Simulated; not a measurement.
# One elementary step

Start structure (CH₈BNO₂, closed shell), relaxed at PBE0-D4/def2-TZVP:

B1  (-0.287, -0.930, 0.385)
H2  (-0.319, -1.537, -0.681)
O3  (0.412, -1.592, 1.444)
O4  (-1.528, -0.331, 0.790)
H5  (1.661, -0.005, -0.049)
N6  (0.725, 0.375, 0.053)
C7  (0.338, 1.183, -1.102)
H8  (-0.153, -1.625, 2.218)
H9  (-2.247, -0.590, 0.216)
H10  (0.724, 0.930, 0.906)
H11  (-0.673, 1.551, -0.933)
H12  (1.014, 2.025, -1.261)
H13  (0.332, 0.546, -1.986)
(Å)

The step: BH₃O₂ ([OH][BH][OH]) + CH₅N ([CH3][NH2]) → CH₆BNO₂ ([CH3][NH][B]([OH])[OH]) + H₂; bonds formed: H2–H5; dative contacts that become bonds: B1–N6; bonds broken: B1–H2, H5–N6. Program: an electronic-structure code. Basis: def2-TZVPP and def2-QZVPP. Cores are frozen in the correlated methods. Extrapolation: Hartree–Fock as exp(−7.88 √X), correlation as X^−2.97. Energies below are by CCSD(T) at an estimated basis limit (MP2 extrapolated from triple and quadruple zeta, plus CCSD(T) − MP2 in triple zeta).

Task: What are the electronic barrier and the energy of the step, from the start structure to the end structure? (An estimate is asked for; the value comes from the calculation.)

Result: Computed: Barrier 1.829 eV; step energy -0.412 eV (downhill); reverse barrier, their difference, 2.241 eV. Barrier and step energy count from the start structure, the reverse barrier from the end structure.

The saddle point: One imaginary mode of 1514i cm⁻¹.
| pair | start (Å) | saddle (Å) | end (Å) |
| --- | --- | --- | --- |
| B1–N6 | 1.68 | 1.57 | 1.41 |
| H2–H5 | 2.58 | 1.05 | 0.75 |
| B1–H2 | 1.23 | 1.53 | 3.91 |
| H5–N6 | 1.02 | 1.30 | 2.73 |

Zero-point energy (harmonic, PBE0-D4): ZPE is 3.008 eV at the start and 2.811 eV at the saddle, so the barrier goes from 1.829 to 1.632 eV.

First-order rate constant out of the start structure at 298 K by transition-state theory, with harmonic vibrational free energies alone and no tunnelling: ΔA‡ = 1.647 eV, so k = (kB T/h) exp(−ΔA‡/kB T) ≈ 10^-15 s⁻¹ (an order of magnitude at best: rotation, the number of equivalent paths and anharmonicity are left out).

T1 diagnostic: at most 0.012.

The step is the kind of exchange with an N–H group that builds nitride films in atomic layer and chemical vapour deposition.

Labels in which every atom is bracketed show which atoms are joined, not bond orders.

For scale, one of the runs: CCSD(T)/def2-TZVPP, 267 basis functions, launched by `dft run in.yaml --threads 8 --pin off --events-out ev --progress --plain --max-ram 19148MiB`. Time: 100 s of wall clock on 8 CPU threads of a Oxide Virtual Turin-like; the host was shared. Peak host memory: 7.3 GiB.
